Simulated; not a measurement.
The radon ion Rn3+, configuration [Hg] 6p2.5 5f0.5 (fractional occupations, a model configuration). Calculated with a radial shooting solver on a logarithmic mesh with Libxc functionals: Dirac Kohn-Sham, BLYP, spin-unpolarised, spherical densities, finite nucleus; open shells fill j = l - 1/2 first; Fermi nuclear charge, rms radius 5.6915 fm.

Normalised radial functions P(r) = r R(r) (large component), r in bohr:

```
   r/bohr * 5p3/2, o 6p3/2, + 5f7/2 (the largest magnitude, 1.2, reaches the edge; | marks zero, & curves that meet)
 0.002708                             &
  0.00367                             &*
 0.005014                             &*
 0.006795                             +&
 0.009284                             +o*
  0.01258                             +o  *
  0.01719                             + o  *
   0.0233                             +  o   *
  0.03157                             +  o    *
  0.04313                             +  o   *
  0.05845                             +o *
  0.07986                         * o |+
   0.1082                   *     o   | +
   0.1467                    *     o  |  +
   0.2004                             |o* +
   0.2716                             |    &        *
    0.371                             |   &        *
   0.5028                       *  o  |+
   0.6815    *               o    +   |
    0.931  *                 +   o    |
    1.262             *   +           |      o
    1.724               +        *    |                o
    2.336                +           *|                o
    3.192                  +          *         o
    4.325                      +      *  o
    5.862                          +  *o
    8.008                            +&
```

5p3/2: eigenvalue -149.33 eV, 3 radial nodes at r = 0.0678, 0.193, 0.462 bohr, <r> = 0.895 bohr, 90 % of the charge inside 1.28 bohr. 6p3/2: eigenvalue -32.989 eV, 4 radial nodes at r = 0.0677, 0.191, 0.448, 1.06 bohr, <r> = 2.24 bohr, 90 % of the charge inside 3.22 bohr. 5f7/2 (empty): eigenvalue -14.382 eV, 1 radial node at r = 0.524 bohr, <r> = 2.58 bohr, 90 % of the charge inside 4.21 bohr.

Time and hardware: the calculation behind this took 0.18 s (wall time) on one thread of Arm Neoverse V2. The host was shared with other jobs.
